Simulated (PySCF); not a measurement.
CH6BO2P.
Atom-mapped SMILES: `[CH3:1][O:2][B:3]([OH:4])[PH2:5]` (hydrogens: H6, H7, H8 on C1; H9 on O4; H10, H11 on P5)

Torsions of this conformer, `[CH3:1][O:2][B:3]([OH:4])[PH2:5]`: C1–O2–B3–O4 178°, H–O4–B3–O2 -1°, H–P5–B3–O2 -57°, H–P5–B3–O2 -152°.

The closed-shell ground state was solved at several levels (PySCF, density fitting, gas phase, non-relativistic). One conformer (not necessarily the lowest) at the PBE0-D3(BJ)/def2-SVP geometry, without solvent, vibrations or thermal averaging.

```tsv
level	basis functions	HOMO (eV)	LUMO (eV)	gap (eV)	dipole (D)
OPBE/pcSseg-2	271	-6.15	-0.39	5.76	2.04
PBE0/STO-3G	35	-3.89	4.87	8.76	1.84
wB97X-D/pcSseg-2	271	-9.18	2.00	11.18	2.08
CAM-B3LYP/pcSseg-2	271	-8.63	1.03	9.66	2.07
PBE0/def2-SVP	104	-7.16	0.79	7.95	2.13
BLYP/pcSseg-2	271	-6.03	-0.48	5.55	2.01
PBE0/def2-TZVP	197	-7.31	0.47	7.78	2.02
HF/pcSseg-2	271	-9.97	2.53	12.50	2.11
PBE0/cc-pVDZ	104	-7.13	0.82	7.95	2.08
PBE0/6-311+G(2d,p)	179	-7.35	-0.05	7.30	2.01
PBE0/aug-cc-pVDZ	173	-7.33	-0.24	7.09	1.98
KT3/pcSseg-2	271	-6.26	-0.59	5.67	1.94
```

Estimate the row for LDA/pcSseg-2, a basis of 271 functions; the other rows only guide the guess.

HOMO -6.28 eV, LUMO -0.74 eV, gap 5.54 eV, dipole 2.05 D.

How much does the basis alone move the frontier levels among the 6 PBE0 rows?

The HOMO by 3.46 eV and the LUMO by 5.11 eV. By rising basis size (HOMO, LUMO in eV): STO-3G -3.89, 4.87; def2-SVP -7.16, 0.79; cc-pVDZ -7.13, 0.82; aug-cc-pVDZ -7.33, -0.24; 6-311+G(2d,p) -7.35, -0.05; def2-TZVP -7.31, 0.47.

How far do the dipole and the HOMO energy spread over the levels?

The dipole runs from 1.84 to 2.13 D (mean 2.03 D) and the HOMO from -9.97 to -3.89 eV.

Run times: 12 timed runs behind this (inputs of 11 atoms) needed 2.5 to 41 s of wall time each (median 17 s), on one thread of Arm Neoverse V1 or Arm Neoverse V2. Of these: PBE0/STO-3G NMR shielding, 2.5 s; PBE0/cc-pVDZ NMR shielding, 6.9 s; PBE0/aug-cc-pVDZ NMR shielding, 14 s; LDA/pcSseg-2 NMR shielding, 34 s; CAM-B3LYP/pcSseg-2 NMR shielding, 37 s; OPBE/pcSseg-2 NMR shielding, 41 s. The times give a sense of scale, and aren't a controlled comparison. The hosts were shared with other jobs, which can slow a run.
